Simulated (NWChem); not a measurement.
```
         SMILES  formula  geometry optimised at
-  ------------  -------  ---------------------
A  [SH][Be][Cl]   BeHSCl          PBE0/def2-SVP
B  [Cl][Mg][SH]   MgHSCl          PBE0/def2-SVP
C     C(F)(F)Cl   CHClF2          PBE0/def2-SVP
D  [SH][Sr][Cl]   SrHSCl          PBE0/def2-SVP
```

Rank by static isotropic polarisability, lowest first, as NWChem gives it at PBE0/def2-SVPD; def2 core potentials past Kr. Flexible species stand in one conformer each, which need not be the lowest.

C (30.7 bohr³), A (50.1 bohr³), B (60.2 bohr³), D (73.8 bohr³)
